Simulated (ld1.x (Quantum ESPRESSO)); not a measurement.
## Which change was made? (Fr, TM)

ld1.x (Quantum ESPRESSO) 7.5 input, shortened:

```
&input
   title='Fr', zed=87., rel=1, dft='PBE', iswitch=3,
   config='[Rn] 6d-2 7s1 7p0'
 /
 &inputp
   pseudotype=2, tm=.true., lloc=2,
   nlcc=.false.
 /
3
6S  1  0   2.00   0.00  3.00  3.00  0.0
6P  2  1   6.00   0.00  2.80  2.80  0.0
6D  3  2  -2.00  -0.05  2.75  2.75  0.0
 &test
   configts(1)='6s2 6p6 7s1 7p0'
 /
```

Occupied shells without a wave of their own: 7s. They enter only through the test configuration that unscreens the potential.

Cutoffs, loose and tight: the cutoffs (Ry, on a coarse ladder) from which the occupation-weighted sum of valence levels, in a spherical-Bessel basis at the reference potential, stays within 10 and 1 mRy of its value at 400 Ry. They do not see the model core or the augmentation charge, which bear on the density cutoff. Test errors are all-electron minus pseudo excitation energies from the reference, over the configurations 6s2 6p6 7s0 7p0; 6s2 6p6 7s0.5 7p0; 6s2 6p6 7s0 7p1; 6s1 6p6 7s1 7p0; 6s2 6p5 7s1 7p0; variants that change the core or the reference have their own tests. The largest error is taken over the tests solved by every variant that gives reliable tests at all, those not shown here included: 6s1 6p6 7s1 7p0; 6s2 6p5 7s1 7p0; 6s2 6p6 7s0 7p0; 6s2 6p6 7s0.5 7p0.

The base gives: outcome: generated, misses its reference levels by 0.30 eV; cutoff, loose: 15 Ry; cutoff, tight: 25 Ry; bound ghosts: none; largest test error (meV): -488.

(1) After one change the result is: outcome: generated, misses its reference levels by 0.30 eV; cutoff, loose: 10 Ry; cutoff, tight: 18 Ry; bound ghosts: none; largest test error (meV): -488. Which change was it?
A. wave 6p (bound): rc 2.80 bohr becomes 6p (bound): rc 3.20 bohr
B. wave 6p (bound): rc 2.80 bohr becomes 6p (bound): rc 2.06 bohr
C. wave 6p (bound): rc 2.80 bohr becomes 6p (bound): rc 1.76 bohr
D. wave 6p (bound): rc 2.80 bohr becomes 6p (bound): rc 2.94 bohr

Results:

(1) A. The others give: wave 6p (bound): rc 2.80 bohr becomes 6p (bound): rc 2.06 bohr → outcome: generated, misses its reference levels by 0.30 eV; cutoff, loose: 25 Ry; cutoff, tight: 40 Ry; bound ghosts: none; largest test error (meV): -488 | wave 6p (bound): rc 2.80 bohr becomes 6p (bound): rc 1.76 bohr → outcome: generated, misses its reference levels by 0.30 eV; cutoff, loose: 40 Ry; cutoff, tight: 80 Ry; bound ghosts: none; largest test error (meV): -489 | wave 6p (bound): rc 2.80 bohr becomes 6p (bound): rc 2.94 bohr → outcome: generated, misses its reference levels by 0.30 eV; cutoff, loose: 12 Ry; cutoff, tight: 21 Ry; bound ghosts: none; largest test error (meV): -488.

Cost: 5 timed runs behind this took 4.6 to 5.5 s of wall time each (median 5.2 s), on one thread (processor not recorded).
